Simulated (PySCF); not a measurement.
**A survey of 15N NMR shifts**

Single conformer, non-relativistic, fast rotation and ring inversion assumed for equivalent nuclei, gas phase. Geometry from GFN2-xTB; σ from GIAO-PBE0/pcSseg-1; PySCF 2.14.0 with density-fitted response routines.

Shieldings were converted by a linear fit to measured shifts: 15N: δ = -148.07 − 0.921σ (rms 6.3 ppm, 71 shifts vs CH3NO2, solution or neat liquid). Occasional misses reach two or three times the rms, and more in compound classes unlike the fitted ones.

Q: Give the 15N shifts of `O=CN[C@@H]1C=C[C@@H]1C(F)F`, `CCc1c(F)nnn1C`, `S=C=Nc1ccccc1`, `CNC(=O)CCOC(C)C`.

A: 
```tsv
compound	environment	δ (ppm)
O=CN[C@@H]1C=C[C@@H]1C(F)F	amide-type nitrogen	-261.9
[CH3:1][CH2:2][c:3]1[c:4]([F:5])[n:6][n:7][n:8]1[CH3:9]	N7: pyridine-type nitrogen of an azole	-43.1
[CH3:1][CH2:2][c:3]1[c:4]([F:5])[n:6][n:7][n:8]1[CH3:9]	N6: pyridine-type nitrogen of an azole	-66.2
[CH3:1][CH2:2][c:3]1[c:4]([F:5])[n:6][n:7][n:8]1[CH3:9]	N8: pyrrole-type ring nitrogen	-161.1
S=C=Nc1ccccc1	heterocumulene nitrogen	-277.5
CNC(=O)CCOC(C)C	amide-type nitrogen	-283.9
```

Q: Order these by 15N shift, lowest first.
A. CC(=O)NCCS(C)(=O)=O
B. S=C=Cc1ccncc1
C. N#C/C=C/c1cccs1

A: A (-275.1 ppm, amide-type nitrogen), C (-95.8 ppm, nitrile nitrogen), B (-67.7 ppm, pyridine-type ring nitrogen).

Cost: 7 timed runs behind this (PBE0/pcSseg-1 NMR shielding; inputs of 14 to 25 atoms) took 24 s to 1.9 min of wall time each (median 55 s), on one thread of various Arm Neoverse and Intel Xeon processors (where recorded). Some hosts were shared with other jobs, which can slow a run.
